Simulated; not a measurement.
Species: Og I. Configuration: [Rn] 5f14 6d10 7s2 7p6 (a chosen configuration; the ground configuration is not known). Calculated with a radial shooting solver on a logarithmic mesh with Libxc functionals: scalar-relativistic Kohn-Sham, PBE, spin-polarised, spherical densities, point nucleus.

Local quantities along the radius. ELF = 1/(1 + alpha^2) is the electron localisation function; alpha = (tau - tau_W)/tau_unif compares the Pauli kinetic energy density with that of the uniform gas (summed over spins). tau is taken from the large components.

```
   r/bohr * ELF (the largest magnitude, 1, reaches the edge; | marks zero)
0.0005003 |                                                      *
0.0006835 |                                                      *
0.0009413 |                                                      *
 0.001286 |                                                      *
 0.001757 |                                                      *
 0.002419 |                                                      *
 0.003305 |                                                     *
 0.004552 |                                                    *
 0.006219 |                                             *
 0.008564 |                            *
   0.0117 |                 *
  0.01598 |                        *
  0.02201 |                                      *
  0.03007 |                                        *
  0.04141 |                         *
  0.05657 |                    *
  0.07791 |                                    *
   0.1064 |                              *
   0.1454 |                   *
   0.2002 |                                    *
   0.2736 |                           *
   0.3767 |                     *
   0.5147 |                                  *
   0.7088 |                        *
   0.9683 |                            *
    1.323 |                           *
    1.822 |                        *
    2.489 |                                *
    3.427 |                                 *
    4.682 |                *
    6.448 | *
    8.809 *
```

On this mesh the ELF has minima near r = 0.012, 0.048, 0.15, 0.32, 0.71, 1.8 bohr, which separate the shells, and maxima near 0.026 (0.76), 0.091 (0.69), 0.20 (0.68), 0.51 (0.64), 1.1 (0.56), 2.9 (0.65).

Run time: the run behind this took 0.41 s of wall time on one thread (processor not recorded).
